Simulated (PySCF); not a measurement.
PySCF job for Ga(F)2(Cl)(NH3) (ClF2GaH3N), SMILES N.[F][Ga]([F])[Cl] (of its parts, which are bonded in the computed structure), neutral, multiplicity 1, KT2/pcSseg-1. Coordinates come from a PBE0-D3(BJ)/def2-SVP optimisation. The structure was generated by enumeration; whether it is a known compound was not checked.

```python
import numpy as np
from pyscf import gto, scf, dft
from pyscf.prop.nmr import rks as nmr

mol = gto.M(
    atom='''
    Ga    0.19692335    0.19161970    0.00000000
    F     0.76916633    0.93604422    1.48651236
    F     0.76916640    0.93604424   -1.48651232
    Cl   -0.11256447   -1.93572588   -0.00000001
    N    -1.70728996    0.96863219   -0.00000004
    H    -2.41867141    0.23640517   -0.00000006
    H    -1.83316060    1.55075128   -0.83001660
    H    -1.83316064    1.55075127    0.83001654
    ''',
    basis='pcSseg-1',
    charge=0,
    spin=0,
    max_memory=1600,
    verbose=3,
)
mf = dft.RKS(mol, xc='kt2')
mf.grids.level = 3
mf.conv_tol = 1e-10
mf.max_cycle = 100
mf.kernel()
n = nmr.NMR(mf)
n.verbose = 2
n.max_cycle_cphf = 60
sigma = n.kernel()
print('atom   isotropic/ppm   span/ppm')
for i, s in enumerate(sigma):
    w = np.linalg.eigvalsh((s + s.T) / 2)
    print(f'{mol.atom_symbol(i):2s}{i + 1:3d} {w.mean():14.3f} {w[2] - w[0]:11.3f}')
```

Program output:

```
converged SCF energy = -2656.20107564296
atom   isotropic/ppm   span/ppm
Ga  1       1549.532     355.393
F   2        331.276     130.386
F   3        331.276     130.386
Cl  4        971.808     184.249
N   5        223.946      17.326
H   6         29.272      16.143
H   7         29.007      16.410
H   8         29.007      16.410
```

Self-consistency was reached.
